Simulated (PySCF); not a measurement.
Several orderings of computed values.

Species are written as SMILES; each is one conformer at its optimised geometry, gas phase, non-relativistic unless stated. Electronic properties by PySCF.

The conformers computed, where there is a choice (atom-mapped SMILES and torsion angles):
- `[CH2:1]=[CH:2][SiH2:3][O:4][C:5]([CH3:6])=[S:7]`: C1–C2–Si3–O4 179°, C2–Si3–O4–C5 180°, Si3–O4–C5–C6 180°
- `[CH2:1]=[C:2]([O:3][SiH2:4][OH:5])[C:6]([F:7])([F:8])[F:9]`: C1–C2–O3–Si4 2°, C2–O3–Si4–O5 -179°, C1–C2–C6–F7 -128°, H–O5–Si4–O3 -19°
- `[CH3:1][C:2](=[O:3])[C@H:4]([CH3:5])[SH:6]`: C1–C2–C4–C5 -156°, H–S6–C4–C2 62°
- `[F:1][SiH2:2][CH:3]([SiH3:4])[SiH3:5]`: F1–Si2–C3–Si4 -66°
- `[CH3:1][C@H:2]([Cl:3])[C@@H:4]([CH3:5])[F:6]`: C1–C2–C4–C5 -177°

(1) Rank by HOMO–LUMO gap, lowest first (CAM-B3LYP/def2-SVPD at GFN2-xTB geometries).
A. `C=C(O[SiH2]O)C(F)(F)F` (C3H5F3O2Si)
B. `C=C[SiH2]OC(C)=S` (C4H8OSSi)
C. `C#Cc1nnc(C)o1` (C5H4N2O)
D. `C#CC` (C3H4)

(2) Rank by smallest rotational constant, lowest first (GFN2-xTB).
A. `c1(oc(C#C)nn1)C`
B. `Cc1cn(C)nn1`
C. `Clc1nccs1`
D. `F[SiH2]C([SiH3])[SiH3]`
E. `CC(=O)[C@H](C)S`
F. `S=C(O[SiH2]C=C)C`

(3) Give the two extremes of that set in cm⁻¹.

(4) Rank by static isotropic polarisability, highest first (CAM-B3LYP/def2-SVPD at GFN2-xTB geometries).
A. `F[SiH2]C([SiH3])[SiH3]` (CH9FSi3)
B. `C[C@H](Cl)[C@@H](C)F` (C4H8ClF)
C. `C=C[SiH2]OC(C)=S` (C4H8OSSi)
D. `C=C(O[SiH2]O)C(F)(F)F` (C3H5F3O2Si)
E. `C#Cc1nnc(C)o1` (C5H4N2O)
F. `C#CC` (C3H4)

(5) Rank by lowest singlet excitation, highest first (TDDFT CAM-B3LYP/def2-SVPD at GFN2-xTB geometries).
A. `C#CC` (C3H4)
B. `C(C(F)(F)F)(O[SiH2]O)=C` (C3H5F3O2Si)
C. `C[C@H](Cl)[C@@H](C)F` (C4H8ClF)
D. `C#Cc1nnc(C)o1` (C5H4N2O)

(6) By how much do the two ends of that ranking differ?

(7) Rank by dipole moment, highest first (CAM-B3LYP/def2-SVPD at GFN2-xTB geometries).
A. `C#CC` (C3H4)
B. `C[C@@H](F)[C@H](C)Cl` (C4H8ClF)
C. `C([SiH2]OC(C)=S)=C` (C4H8OSSi)
D. `C=C(O[SiH2]O)C(F)(F)F` (C3H5F3O2Si)
E. `C#Cc1nnc(C)o1` (C5H4N2O)

(8) Rank by HOMO energy, lowest first (CAM-B3LYP/def2-SVPD at GFN2-xTB geometries).
A. `C#Cc1nnc(C)o1` (C5H4N2O)
B. `C#CC` (C3H4)
C. `C[C@H](Cl)[C@@H](C)F` (C4H8ClF)
D. `F[SiH2]C([SiH3])[SiH3]` (CH9FSi3)
E. `C=C(O[SiH2]O)C(F)(F)F` (C3H5F3O2Si)
F. `C=C[SiH2]OC(C)=S` (C4H8OSSi)

Answers

(1) B (7.56 eV), C (8.41 eV), A (9.82 eV), D (10.51 eV).

(2) F (0.741 GHz), A (1.174 GHz), D (1.259 GHz), C (1.444 GHz), B (1.666 GHz), E (1.779 GHz).

(3) `C=C[SiH2]OC(C)=S`: 0.0247 cm⁻¹; `CC(=O)[C@H](C)S`: 0.0593 cm⁻¹.

(4) C (98.9 au), A (90.6 au), E (75.0 au), D (69.8 au), B (64.1 au), F (34.9 au).

(5) C (7.45 eV), B (6.92 eV), A (6.72 eV), D (5.25 eV).

(6) By 2.20 eV, between `C[C@H](Cl)[C@@H](C)F` and `C#Cc1nnc(C)o1`.

(7) E (3.46 D), C (2.63 D), D (2.08 D), A (0.80 D), B (0.14 D).

(8) D (-10.15 eV), C (-10.01 eV), E (-9.23 eV), B (-9.13 eV), A (-8.83 eV), F (-7.96 eV).

Wall time of the runs: TDDFT B3LYP/def2-SVPD (3 runs, 8 to 14 atoms), 11 to 30 s each; TDDFT CAM-B3LYP/def2-SVPD (6 runs, 7 to 15 atoms), 2.5 s to 2.4 min each. They ran on one thread of various Arm Neoverse and Intel Xeon processors (where recorded). Each time covers all that its run computed. Some hosts were shared with other jobs.
